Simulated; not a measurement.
C₁₆H₃₆Si₁₆, a nanocrystal cut from zinc blende SiC (hydrogen-capped). The state is a singlet with charge 0. Geometry PBE-D4/def2-SVP.

Cartesian coordinates in Å:
```
Si -2.314 -0.771 -2.210
Si 0.366 0.613 -3.045
Si -2.891 1.561 -0.194
Si -0.212 2.947 -1.028
Si 3.083 -0.944 -2.882
Si 0.395 -2.329 -2.050
Si -0.206 -0.016 -0.041
Si -0.153 -2.968 0.974
Si 2.484 -1.575 0.117
Si -2.862 -1.409 0.811
Si -0.724 -0.659 2.970
Si 2.455 1.367 -0.878
Si 1.934 3.698 1.132
Si 1.914 0.734 2.113
Si -0.754 2.314 1.965
Si 1.993 -2.216 3.133
C -1.441 -2.430 -2.521
C 1.226 -1.077 -3.218
C -1.469 0.373 -3.470
C -2.088 2.876 -1.306
C -2.076 -0.159 -0.410
C 0.589 1.231 -1.255
C -2.605 2.273 1.544
C 0.087 3.525 0.761
C -2.029 -3.115 0.721
C 3.263 -0.339 -1.097
C 0.618 -1.729 -0.254
C 0.043 0.594 1.755
C 0.145 -2.337 2.745
C 2.719 -0.973 1.903
C -2.573 -0.914 2.623
C 2.690 1.977 0.905
H -3.795 -0.879 -2.487
H 0.996 1.612 -3.987
H -4.367 1.431 -0.489
H 0.426 3.914 -1.997
H 3.733 0.025 -3.839
H 3.756 -2.284 -3.058
H 1.049 -3.683 -2.195
H 0.508 -4.314 0.787
H 3.134 -2.929 -0.051
H -4.338 -1.511 0.507
H -0.520 -0.157 4.381
H 3.081 2.351 -1.838
H 2.578 4.689 0.193
H 2.152 4.192 2.542
H 2.109 1.216 3.532
H -0.550 2.775 3.389
H 2.660 -3.562 2.985
H 2.211 -1.748 4.552
H -1.495 -2.625 -3.615
H -1.939 -3.284 -2.024
H 1.074 -1.432 -4.263
H -1.520 -0.137 -4.457
H -1.985 1.345 -3.590
H -2.333 2.748 -2.378
H -2.509 3.860 -1.001
H -2.968 3.325 1.528
H -3.186 1.752 2.329
H -0.399 4.521 0.884
H -2.270 -3.668 -0.207
H -2.434 -3.718 1.563
H 4.345 -0.244 -0.848
H -0.323 -3.062 3.449
H 3.812 -0.866 2.092
H -3.167 -0.034 2.933
H -2.917 -1.766 3.251
H 3.783 2.026 1.113
```

Single mean-field runs in def2-SVP, def2-TZVP are fitted with def2-universal-jkfit.

(1) Estimate the orbital energies around the gap (eV) with HF/STO-3G, PBE-D4/def2-TZVP, r2SCAN-D4/def2-SVP, PBE0-D4/def2-SVP, PBE0-D4/def2-TZVP.

## Answers

(1) 
| orbital | HF/STO-3G | PBE-D4/def2-TZVP | r2SCAN-D4/def2-SVP | PBE0-D4/def2-SVP | PBE0-D4/def2-TZVP |
| --- | --- | --- | --- | --- | --- |
| HOMO−13 | -9.17 | -7.17 | -7.46 | -8.38 | -8.38 |
| HOMO−12 | -9.17 | -7.17 | -7.46 | -8.38 | -8.38 |
| HOMO−11 | -8.91 | -7.16 | -7.45 | -8.36 | -8.35 |
| HOMO−10 | -8.81 | -6.86 | -7.14 | -8.03 | -8.03 |
| HOMO−9 | -8.47 | -6.86 | -7.14 | -8.03 | -8.02 |
| HOMO−8 | -8.47 | -6.83 | -7.10 | -8.01 | -8.02 |
| HOMO−7 | -8.07 | -6.56 | -6.80 | -7.69 | -7.71 |
| HOMO−6 | -8.06 | -6.56 | -6.80 | -7.69 | -7.71 |
| HOMO−5 | -7.93 | -6.53 | -6.78 | -7.66 | -7.67 |
| HOMO−4 | -7.93 | -6.53 | -6.78 | -7.66 | -7.67 |
| HOMO−3 | -7.88 | -6.53 | -6.78 | -7.66 | -7.67 |
| HOMO−2 | -7.21 | -6.29 | -6.50 | -7.36 | -7.39 |
| HOMO−1 | -7.21 | -6.29 | -6.50 | -7.36 | -7.39 |
| HOMO | -7.20 | -6.25 | -6.47 | -7.32 | -7.36 |
| LUMO | 11.49 | -1.63 | -1.20 | -0.63 | -0.86 |
| LUMO+1 | 11.51 | -1.60 | -1.18 | -0.61 | -0.82 |
| LUMO+2 | 11.75 | -1.60 | -1.18 | -0.61 | -0.82 |
| LUMO+3 | 11.75 | -0.47 | 0.09 | 0.66 | 0.35 |
| LUMO+4 | 12.05 | -0.41 | 0.09 | 0.69 | 0.43 |
| LUMO+5 | 12.14 | -0.41 | 0.14 | 0.69 | 0.43 |

Run times: 5 timed runs behind this (inputs of 68 atoms) needed 3 to 11 s of wall time each (median 9 s), on one NVIDIA H100 GPU, with 4 threads of AMD EPYC 7R13. For example: r2SCAN-D4/def2-SVP single point, 5 s; PBE-D4/def2-TZVP single point, 9 s; PBE0-D4/def2-SVP single point, 10 s; PBE0-D4/def2-TZVP single point, 11 s. Launch command: `dft run in.yaml --threads 4 --pin off --events-out ev --progress --plain --max-ram 46080MiB --backend cuda --devices 0, --max-vram 37GiB`. Each time covers all that its run computed. The hosts and some GPUs were shared, so the times are rough. The program was a development build.
